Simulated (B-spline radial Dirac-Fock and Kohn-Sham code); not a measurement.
**Magnetic form factor of the 6d shell of Fm⁺**

System: the Fm⁺ ion, [Rn] 5f12 6d1 (not the ground configuration).

Input of the calculation (task.json; shells as n, l, electrons):

```json
{"items": [{
  "Z": 100,
  "q": 1,
  "cfg": [[1, 0, 2], [2, 0, 2], [2, 1, 6], [3, 0, 2], [3, 1, 6], [3, 2, 10], [4, 0, 2], [4, 1, 6], [4, 2, 10], [4, 3, 14], [5, 0, 2], [5, 1, 6], [5, 2, 10], [5, 3, 12], [6, 0, 2], [6, 1, 6], [6, 2, 1]],
  "A": 257,
  "rrms": 5.8852,
  "do": ["scatter"],
  "s": [0.0, 0.04, 0.05, 0.06, 0.08, 0.1, 0.13, 0.16, 0.21, 0.26, 0.34, 0.43, 0.55, 0.71, 0.91, 1.16, 1.49, 1.91, 2.45, 3.13, 4.01, 5.14, 6.58],
  "pz": [0, 0.1, 0.2, 0.3, 0.4, 0.5, 0.6, 0.8, 1.0, 1.2, 1.4, 1.6, 1.8, 2.0, 2.5, 3.0, 4.0, 5.0, 7.0, 10.0, 15.0, 20.0, 30.0, 40.0, 60.0, 100.0],
  "hv_scatter": [5000, 8047.8, 17479.3, 30000, 50000, 100000, 200000, 500000]
}]}
```

Launch: `python xray_run.py task.json out`

Level of theory: Dirac-Fock orbitals of the configuration average with a finite nucleus; a B-spline atomic structure program. ⟨j_K⟩ is the integral of the 6d radial density with the spherical Bessel function j_K(4πsr), s = sin θ/λ.

| s (Å⁻¹) | ⟨j0⟩ | ⟨j2⟩ | ⟨j4⟩ |
| --- | --- | --- | --- |
| 0 | 1.0000 | 0.0000 | 0.0000 |
| 0.04 | 0.8609 | 0.0537 | 0.0014 |
| 0.05 | 0.7922 | 0.0785 | 0.0033 |
| 0.06 | 0.7164 | 0.1045 | 0.0063 |
| 0.08 | 0.5571 | 0.1531 | 0.0163 |
| 0.1 | 0.4060 | 0.1892 | 0.0311 |
| 0.13 | 0.2232 | 0.2120 | 0.0576 |
| 0.16 | 0.1017 | 0.2029 | 0.0815 |
| 0.21 | 0.0036 | 0.1533 | 0.1023 |
| 0.26 | -0.0238 | 0.0995 | 0.1004 |
| 0.34 | -0.0185 | 0.0396 | 0.0762 |
| 0.43 | -0.0019 | 0.0076 | 0.0463 |
| 0.55 | 0.0090 | -0.0035 | 0.0186 |
| 0.71 | 0.0074 | -0.0001 | 0.0022 |
| 0.91 | 0.0010 | 0.0044 | -0.0008 |
| 1.16 | -0.0011 | 0.0034 | 0.0018 |
| 1.49 | 0.0008 | 0.0002 | 0.0026 |

Radial moments of the shell: ⟨r²⟩ = 12.83, ⟨r⁴⟩ = 309.8, ⟨r⁶⟩ = 12250 in powers of bohr.
